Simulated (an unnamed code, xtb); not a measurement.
Isomers of C5H4BNS in order of energy

6 gas-phase structures of C5H4BNS, from a drawn sample of its isomers (lower ones may exist). Each was relaxed with GFN2-xTB:

A. `N#CC1=CC=CB1S`, a singlet
B. `N#CC1=CBC(S)=C1`, a singlet
C. `N#CB1C=CC=C1S`, a singlet
D. `N#CC1=CC=C(S)B1`, a singlet
E. `N#CC1=C(S)BC=C1`, a singlet
F. `N#CC1=CB(S)C=C1`, a singlet

Problem. Which do you expect lowest at r2SCAN-D4/def2-SVP//GFN2-xTB, and how would the others follow?

Solution. Calculated order at r2SCAN-D4/def2-SVP//GFN2-xTB: A (0.0), F (17.9), C (102.3), D (144.8), E (148.3), B (161.4) kJ/mol. Less than 1 kcal/mol parts D and E, so the order within that pair means little.

Energies above the lowest of each column, in kJ/mol; the last columns are at r2SCAN-D4/def2-SVP geometries and were run for some of them only (a dash: not run or not comparable):

```
structure  GFN2-xTB  HF/STO-3G  r2SCAN-D4/def2-SVP//GFN2-xTB  r2SCAN-D4/def2-SVP  CCSD(T)/def2-SVP + ΔMP2/def2-TZVPP
        A       0.0        0.0                           0.0                 0.0                                 0.0
        F      11.4        8.4                          17.9                17.6                                13.1
        C     113.8       82.9                         102.3               101.2                                93.7
        D      72.4      125.1                         144.8                   –                                   –
        E      78.2      128.1                         148.3                   –                                   –
        B      84.1      138.7                         161.4                   –                                   –
```

Every level run on A puts it lowest or level with the lowest. Flexible structures stand in one conformer each, not always the lowest. Frequencies (GFN2-xTB) were run for A, C, F alone. The ΔMP2 step shifts differences by up to 14.8 kJ/mol, which makes them less sure. ΔMP2 is the change of the MP2 energy from the smaller to the larger basis.

Over these structures GFN2-xTB departs from r2SCAN-D4/def2-SVP//GFN2-xTB by 37.5 kJ/mol on average once a common shift is removed. The r2SCAN-D4/def2-SVP//GFN2-xTB energy: about 6.5 s on a shared host (unnamed code, xtb 6.7.1).

Hardware for the timed runs behind this: 2 threads of AMD EPYC (Zen 3). The machines were shared with other jobs.
